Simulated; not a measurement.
Starting geometry of a relaxation: NiO, multiplicity 3.

```xyz
2

Ni     0.0209    -0.0046    -0.8323
O     -0.0209     0.0046     0.8323
```
Charge 0, spin multiplicity 3.

Question: What does the optimisation end at, by CAM-B3LYP/def2-TZVP, unrestricted as run?

Answer: After 6 energy evaluations the energy has fallen by 1.10 kcal/mol and the intended bonds are there. The end point (C∞v): minimum.

Final geometry:
```xyz
2

Ni     0.0202    -0.0044    -0.8050
O     -0.0202     0.0044     0.8050
```

No other multiplicity that converged ends lower. At the end point <S²> = 2.04. Bonds are judged by distance (1.2 times the sum of covalent radii, 1.32 for bridging hydrogen, 1.5 where pieces are held stiffly; atoms across a flat four-ring of two O, N, S or halogen bridges, and doubly bridged s-block atoms, are not joined).
